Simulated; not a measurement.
# A barrier at the coupled-cluster level

Start structure (Si2NH10F, singlet), relaxed at PBE0-D4/def2-TZVP:

Si1  (-0.747, -1.262, 1.273)
H2  (0.632, -0.773, 1.555)
H3  (-0.671, -2.607, 0.652)
H4  (-1.424, -1.401, 2.595)
Si5  (-1.909, 0.272, -0.065)
H6  (1.145, -0.151, -1.178)
F7  (0.513, -0.858, -1.415)
H8  (2.197, 0.946, 0.313)
N9  (2.096, 1.015, -0.693)
H10  (-3.089, 0.802, 0.678)
H11  (-1.049, 1.445, -0.386)
H12  (-2.397, -0.339, -1.326)
H13  (1.679, 1.916, -0.899)
H14  (3.021, 0.995, -1.104)
(Å)

The step: Si₂H₆ ([SiH3][SiH3]) + NH₃ + HF → Si₂H₅F ([F][SiH2][SiH3]) + NH₃ + H₂; bonds formed: Si1–F7, H2–H8, H6–N9; bonds broken: Si1–H2, H6–F7, H8–N9. Basis: def2-TZVPP and def2-QZVPP; cores frozen in the correlated methods. Extrapolation: Hartree–Fock as exp(−7.88 √X), correlation as X^−2.97. Energies below are by CCSD(T) at an estimated basis limit (MP2 extrapolated from triple and quadruple zeta, plus CCSD(T) − MP2 in triple zeta).

(1) What are the electronic barrier and the energy of the step, from the start structure to the end structure? (Judge from chemistry; the value comes from the calculation.)

The T1 diagnostic stays at or below 0.013.

Answers

(1) The calculation gives: Barrier 117.2 kJ/mol; step energy -55.4 kJ/mol (downhill); reverse barrier, their difference, 172.6 kJ/mol. Barrier and step energy count from the start structure, the reverse barrier from the end structure.

The saddle point: One imaginary mode of 362i cm⁻¹.
```json
{"pair": "Si1–F7", "start (Å)": "3.00", "saddle (Å)": "1.75", "end (Å)": "1.61"}
{"pair": "H2–H8", "start (Å)": "2.64", "saddle (Å)": "1.31", "end (Å)": "0.75"}
{"pair": "H6–N9", "start (Å)": "1.58", "saddle (Å)": "1.03", "end (Å)": "1.01"}
{"pair": "Si1–H2", "start (Å)": "1.49", "saddle (Å)": "1.63", "end (Å)": "4.46"}
{"pair": "H6–F7", "start (Å)": "0.98", "saddle (Å)": "1.76", "end (Å)": "2.47"}
{"pair": "H8–N9", "start (Å)": "1.01", "saddle (Å)": "1.10", "end (Å)": "3.00"}
```

Zero-point energy (harmonic, PBE0-D4): ZPE is 259.8 kJ/mol at the start and 260.4 kJ/mol at the saddle, so the barrier goes from 117.2 to 117.9 kJ/mol.

Labels in which every atom is bracketed show which atoms are joined, not bond orders.

For scale, one of the runs: CCSD(T)/def2-TZVPP, 286 basis functions, launched by `dft run in.yaml --threads 8 --pin off --events-out ev --progress --plain --max-ram 19148MiB`. Hardware: 8 CPU threads of an Arm Neoverse V2, shared host. Wall time 99 s; peak host memory 8.4 GiB.
